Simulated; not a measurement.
`COB(Br)OC` → `COBBr` + `C=O` at 600 K and 1 bar (β-hydride elimination).

Gas-phase electronic energies from the program, PBE0-D4/def2-TZVP geometries. CBS: MP2 limit from def2 TZ/QZ plus the TZ coupled-cluster correction, frozen cores. This one scheme is used for every species. For Br outer-core shells are correlated without core-valence functions, which leaves a few kJ/mol of doubt a bond. Scalar relativity is left out up to krypton. Each species was taken in one conformer, which may not be the lowest.

```csv
species,CCSD(T)/CBS energy (Eh),H − E (kJ/mol),S (J/(mol·K))
`COB(Br)OC`,-2828.29830,305.1,478.4
`COBBr`,-2713.81497,193.0,379.1
`C=O`,-114.39408,92.5,246.7
```

H − E and S are ideal-gas, rigid-rotor, harmonic terms from PBE0-D4/def2-TZVP, for one conformer and one mirror image of each species. 1 Eh = 2625.50 kJ/mol, R = 8.31446 J/(mol·K).

Q: By hand: ΔE, ΔH, ΔS and ΔG.

A: ΔE = (-2713.81497) + (-114.39408) − (-2828.29830) = 0.08925 Eh = 234.3 kJ/mol. Δ(H − E) = 193.0 + 92.5 − 305.1 = -19.6, so ΔH = 214.7 kJ/mol. ΔS = 379.1 + 246.7 − 478.4 = 147.4 J/(mol·K). ΔG = 214.7 − 600 × (147.4)/1000 = 126.3 kJ/mol.

Q: By hand: the equilibrium constant, and the temperature at which ΔG would vanish if ΔH and ΔS stayed fixed.

A: log₁₀ K = −ΔG/(RT ln 10) = -11.0. ΔG = 0 at ΔH/ΔS = 1457 K.

The number of gas molecules changes by +1, which sets the sign of ΔS. A doubt of 5 kJ/mol in ΔE shifts log₁₀ K by 0.4 here. Other conformers and mirror images would add mixing entropy, several J/(mol·K) or more a flexible species. These are equilibria of isolated gas molecules and say nothing of rates. Largest T1 diagnostic: 0.015 (customary marks: 0.02 for closed shells, 0.045 for open ones).

Wall-clock times of runs on species here (4 to 12 atoms): PBE0-D4/def2-TZVP relaxation (3 runs), 4.1 to 64 s each on 2 threads, plus one NVIDIA H100 GPU for one of the runs; PBE0-D4/def2-TZVP vibrational analysis (3 runs), 4 s to 2.3 min each on 2 threads, plus one NVIDIA H100 GPU for one of the runs. The processor wasn't recorded. Some GPUs were shared, so the times are rough. The program was a development build.
